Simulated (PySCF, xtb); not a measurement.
Al2(mu-F)2(Cl)4 (Al2Cl4F2), SMILES [F][Al]([Cl])[Cl].[F][Al]([Cl])[Cl] (of the two monomers; the molecule is their bridged dimer), neutral, multiplicity 1.

GFN2-xTB (xtb 6.7.1) at its own geometry gives an orbital gap of 6.44 eV and a dipole moment of 0.00 D.

The structure is a stationary point at B3LYP-D3(BJ)/def2-SVP. The isomer is the one that the SMILES or the coordinates give; other isomers of the formula were not compared.

### Question
What does PySCF with PBE/def2-TZVP give? (An estimate is asked for; the answer gives what the named calculation found.)

### Answer
gap 6.21 eV (levels -8.19 and -1.97 eV), dipole 0.00 D.
